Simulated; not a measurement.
Question: These are the eigenvalues of the occupied orbitals of an atom or ion with whole-number occupations (hartree). All-electron calculation, non-relativistic Kohn-Sham, revPBE, spin-polarised, spherical densities, point nucleus. Program: a radial shooting solver on a logarithmic mesh with Libxc functionals.

orbital  eigenvalue
1s up     -4299.646
1s down   -4299.646
2s up     -757.1462
2s down   -757.1446
2p up     -734.3887
2p down   -734.3878
3s up     -195.5927
3s down   -195.5714
3p up     -184.2804
3p down   -184.2608
3d up     -163.1540
3d down   -163.1396
4s up     -51.39402
4s down   -51.38638
4p up     -46.03303
4p down   -46.02482
4d up     -36.00305
4d down   -35.99304
4f up     -21.99364
4f down   -21.97749
5s up     -11.51531
5s down   -11.44950
5p up      -9.34260
5p down    -9.27464
5d up      -5.49135
5d down    -5.41964
6s up      -1.90257
6s down    -1.86174
6p up      -1.31245
6p down    -1.28125
5f up      -0.97997
5f down    -0.91222

Which element is it, and in what charge state? The configuration may be excited. Open shells, if any, are filled with parallel spins first.

Answer: Z = 99, einsteinium, charge +2: Es2+ in [Rn] 5f11. The list shows which subshells hold electrons but not how many an open one holds; the 1s level, -4299.6 hartree, gives Z - s = 92.7 by -(Z - s)^2/2, which with screening narrows Z to a few neighbours, and the depths of the outer levels then fix element, charge and occupations together.

Timing: the calculation behind this took 0.31 s (wall time) on one thread (processor not recorded).
